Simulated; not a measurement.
Relaxation path of C2H10Si2 (intended: SMILES C[SiH2]C[SiH3]) (positions of C1 and Si4 exchanged). Calculation: PBE0/def2-TZVP, restricted.

Starting geometry, after the exchange:
```xyz
14

C      1.7505     0.3375     0.7959
Si    -0.8503     0.3755    -0.8271
C      0.9442    -0.1481    -0.8180
Si    -1.8206    -0.6035     0.4336
H     -1.4468    -0.3747     1.4523
H     -1.7023    -1.6875     0.2301
H     -2.8933    -0.3293     0.3659
H     -0.9522     1.8111    -0.5257
H     -1.4132     0.1209    -2.1611
H      1.4736     0.3543    -1.6533
H      1.0101    -1.2476    -0.9498
H      1.1033    -0.3717     1.9092
H      1.6225     1.7891     0.9931
H      3.1745    -0.0260     0.7549
```
Charge 0, spin multiplicity 1.

Energy above the end point at the optimiser's evaluations (trial steps that it rejected included):

```
evaluation | kcal/mol
        1 | ############################## 332.59
        2 | ########## 106.21
        3 | ## 25.35
        4 |  2.59
        5 |  0.32
        6 |  0.55
        7 |  0.06
        8 |  0.01
        9 |  0.00
       10 |  0.00
       11 |  0.00
       12 |  0.00
       13 |  0.00
       14 |  0.00
```

Distances along the way (Å):

```json
[
 {"evaluation": "1", "C1–Si2": "3.07", "C1–H5": "3.34", "C1–H6": "4.04", "C1–H7": "4.71"},
 {"evaluation": "3", "C1–Si2": "3.00", "C1–H5": "3.35", "C1–H6": "4.18", "C1–H7": "5.00"},
 {"evaluation": "6", "C1–Si2": "2.95", "C1–H5": "3.81", "C1–H6": "4.52", "C1–H7": "5.35"},
 {"evaluation": "8", "C1–Si2": "2.87", "C1–H5": "3.78", "C1–H6": "4.47", "C1–H7": "5.27"},
 {"evaluation": "11", "C1–Si2": "2.87", "C1–H5": "3.77", "C1–H6": "4.46", "C1–H7": "5.27"},
 {"evaluation": "14", "C1–Si2": "2.87", "C1–H5": "3.77", "C1–H6": "4.44", "C1–H7": "5.27"}
]
```

Outcome: the exchange itself gives the skeleton of another isomer, and the relaxation keeps it while the bond lengths adjust, SMILES CC[SiH2][SiH3]; minimum (C1). Another start of this set ends 10.9 kcal/mol lower at this level (the intended structure, SMILES C[SiH2]C[SiH3]; C1).
